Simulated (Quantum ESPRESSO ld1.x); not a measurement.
Es3+, configuration [Rn] 5f10 (the NIST ground configuration). Method: Dirac Kohn-Sham, PBE, spin-unpolarised, spherical densities, point nucleus; open shells fill j = l - 1/2 first; computed with ld1.x of Quantum ESPRESSO 7.5.

Normalised radial functions P(r) = r R(r) (large component), r in bohr:

r,6p1/2,6p3/2
0.001411,0.0235,0.0030
0.002192,0.0347,0.0066
0.003403,0.0522,0.0140
0.005284,0.0792,0.0289
0.008204,0.1180,0.0564
0.01274,0.1646,0.1002
0.01978,0.1956,0.1523
0.03071,0.1543,0.1714
0.04769,-0.0197,0.0786
0.07404,-0.2414,-0.1388
0.115,-0.1643,-0.2211
0.1785,0.2810,0.1194
0.2772,0.2076,0.3000
0.4304,-0.4858,-0.2825
0.6682,-0.1231,-0.3442
1.038,0.8831,0.5803
1.611,0.8389,0.9006
2.501,0.2676,0.4233
3.884,0.0265,0.0679

6p1/2: eigenvalue -63.439 eV, 4 radial nodes at r = 0.0459, 0.137, 0.316, 0.702 bohr, <r> = 1.40 bohr, 90 % of the charge inside 2.01 bohr. 6p3/2: eigenvalue -48.695 eV, 4 radial nodes at r = 0.0568, 0.159, 0.360, 0.801 bohr, <r> = 1.64 bohr, 90 % of the charge inside 2.37 bohr.

Cost: the calculation behind this took 0.91 s of wall time on one thread of Intel Xeon at 2.6 GHz. The host was shared with other jobs.
